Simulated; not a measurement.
Results of a calculation; reference values are marked as such.
Kinetic energies: the exact non-interacting value of the Kohn-Sham orbitals and orbital-free approximations, as 100 (|E| - |E exact|)/|E exact|, negative where the magnitude is too small. Species: Sr [Kr] 5s2; As4+ [Ar] 3d10 4s1; Ra [Rn] 7s2; In2+ [Kr] 4d10 5s1; Gd3+ [Xe] 4f7. Level of theory: non-relativistic Kohn-Sham, r2SCAN, spin-polarised, spherical densities, point nucleus; meta-GGA in the generalised Kohn-Sham scheme (a radial shooting solver on a logarithmic mesh with Libxc functionals). Every spin shell is full or empty, so the densities are truly spherical. Functionals are evaluated on that one density, not self-consistently.

[
 {"functional": "exact (hartree)", "Sr": "3131.71", "As4+": "2230.66", "Ra": "23093.9", "In2+": "5739.51", "Gd3+": "10819.6"},
 {"functional": "Thomas-Fermi", "Sr": "-5.75", "As4+": "-6.09", "Ra": "-4.46", "In2+": "-5.31", "Gd3+": "-4.98"},
 {"functional": "TF + vW", "Sr": "+39.80", "As4+": "+41.83", "Ra": "+29.84", "In2+": "+36.55", "Gd3+": "+33.34"},
 {"functional": "TF + vW/9", "Sr": "-0.69", "As4+": "-0.76", "Ra": "-0.65", "In2+": "-0.66", "Gd3+": "-0.72"},
 {"functional": "LC94", "Sr": "+0.07", "As4+": "-0.01", "Ra": "+0.05", "In2+": "+0.09", "Gd3+": "0.00"},
 {"functional": "APBEK", "Sr": "+0.15", "As4+": "+0.08", "Ra": "+0.07", "In2+": "+0.14", "Gd3+": "+0.04"},
 {"functional": "revAPBEK", "Sr": "+0.35", "As4+": "+0.30", "Ra": "+0.20", "In2+": "+0.32", "Gd3+": "+0.20"},
 {"functional": "Perdew 92", "Sr": "-0.68", "As4+": "-0.75", "Ra": "-0.64", "In2+": "-0.65", "Gd3+": "-0.72"},
 {"functional": "Thakkar", "Sr": "-0.47", "As4+": "-0.49", "Ra": "-0.78", "In2+": "-0.54", "Gd3+": "-0.72"},
 {"functional": "Pearson", "Sr": "-1.01", "As4+": "-1.16", "Ra": "-0.79", "In2+": "-0.91", "Gd3+": "-0.91"},
 {"functional": "LKT", "Sr": "+21.37", "As4+": "+22.66", "Ra": "+15.38", "In2+": "+19.38", "Gd3+": "+17.40"},
 {"functional": "PG1", "Sr": "+16.87", "As4+": "+17.95", "Ra": "+11.98", "In2+": "+15.24", "Gd3+": "+13.60"},
 {"functional": "DePristo-Kress", "Sr": "-0.05", "As4+": "-0.11", "Ra": "-0.18", "In2+": "-0.07", "Gd3+": "-0.19"},
 {"functional": "Ernzerhof", "Sr": "-0.36", "As4+": "-0.39", "Ra": "-0.45", "In2+": "-0.37", "Gd3+": "-0.48"}
]

Run times: 5 timed runs behind this needed 0.19 to 0.32 s of wall time each (median 0.22 s), on one thread (processor not recorded).
